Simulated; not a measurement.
## Telling isomers of C3H10OSi apart by their spectra

These gas-phase data were calculated for one isomer of C3H10OSi at PBE0-D3(BJ)/def2-SVP (harmonic, unscaled wavenumbers; equilibrium rotational constants with average atomic masses):

| Quantity | Value |
| --- | --- |
| rotational constants | 3.342, 3.296, 3.115 GHz |
| all wavenumbers above 1500 cm⁻¹ | 3939, 3166, 3163, 3159, 3159, 3151, 3149, 3059, 3051, 3050 |
| dipole moment | 1.41 D (PBE0/def2-SVPD) |

Candidates:

(1) `CC[Si@H](C)O`, a singlet
(2) `C[Si](C)(C)O`, a singlet

Task: Which candidate do the data belong to?

Result: Candidate (2). No mode falls between 2000 and 2380 cm⁻¹, where the Si–H stretch of (1) would stand.

The same quantities for all candidates:

|  | rotational constants (GHz) | wavenumbers above 1500 cm⁻¹ | dipole (D) | E above the lowest, PBE0-D3(BJ)/def2-SVP (kcal/mol) |
| --- | --- | --- | --- | --- |
| (1) | 4.668, 2.791, 2.299 | 3937, 3171, 3165, 3144, 3138, 3095, 3061, 3050, 3045, 2186 | 1.18 | 12.3 |
| (2) | 3.342, 3.296, 3.115 | 3939, 3166, 3163, 3159, 3159, 3151, 3149, 3059, 3051, 3050 | 1.41 | 0.0 |

Each candidate is one conformer. Programs: an electronic-structure code.

Cost: 6 timed runs behind this (inputs of 15 atoms) took 12 s to 9.5 min of wall time each (median 55 s), on 2 threads of Intel Xeon at 2.5 GHz (Skylake/Cascade Lake). Launch command: `dft run input.yaml --threads 2 --pin off --max-ram 4350MiB --events-out events.jsonl --progress --plain --runs-dir runs`. The hosts were shared with other jobs. The program was a development build.
